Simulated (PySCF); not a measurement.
C2Cl2O2Pt, triplet, geometry from GFN2-xTB (such geometries of metal compounds can be far from the true shape) (the multiplicity is a formal guess) (core potentials on Pt); PySCF with DF-HF/def2-SV(P).

This input is right and runs as meant.

Here is a job for PySCF.
```python
from pyscf import gto, scf

mol = gto.M(
    atom='''
Pt
Cl 1 2.437474
Cl 1 2.437474 2 113.984971
O  1 3.053330 3 91.071375 2 91.649720
C  4 1.133498 3 42.071763 1 -8.245518
O  1 3.053330 3 91.071375 5 173.463013
C  6 1.133499 3 42.071763 1 8.245518
''',
    basis='def2-sv(p)',
    ecp={'Pt': 'def2-sv(p)'},
    spin=2,
    verbose=5,
)

mf = scf.UHF(mol)
mf = mf.density_fit(auxbasis='def2-universal-jkfit')
mf.kernel()
```

It converges to -1262.42177 Eh.

Edit:
```diff
     spin=2,
+    max_memory=4,
 )
```

Task: What happens when this is run?

Result: max_memory was typed in GB, but PySCF reads MB. The program accepts it and gives the same energy as the correct input, -1262.42177 Eh, so here the slip does no harm.

Edit:
```diff
 mf = scf.UHF(mol)
+mf.max_cycles = 200
+mf.conv_tol = 1e-2
 mf = mf.density_fit(auxbasis='def2-universal-jkfit')
```

Task: What does the program do after this edit?

Result: mf.max_cycles is no attribute (max_cycle is), and conv_tol is loose. The run ends without an error, but with the wrong result: -1262.41602 Eh against -1262.42177 Eh for the correct input (3.61 kcal/mol).

Edit:
```diff
     ecp={'Pt': 'def2-sv(p)'},
-    spin=2,
+    spin=4,
 )
```

Task: What does the program do after this edit?

Result: The spin was typed as 4, another state of the same parity. The run ends without an error, but with the wrong result: -1262.18786 Eh against -1262.42177 Eh for the correct input (146.8 kcal/mol). Signs: electrons (alpha, beta) 42, 38 in place of 41, 39; <S^2> 6.04 in place of 2.03.

Edit:
```diff
 mf = scf.UHF(mol)
+mf.max_cycle = 3
 mf = mf.density_fit(auxbasis='def2-universal-jkfit')
```

Task: Predict the outcome of the edited job.

Result: max_cycle is too small for the SCF. The run doesn't converge: `SCF not converged.`.
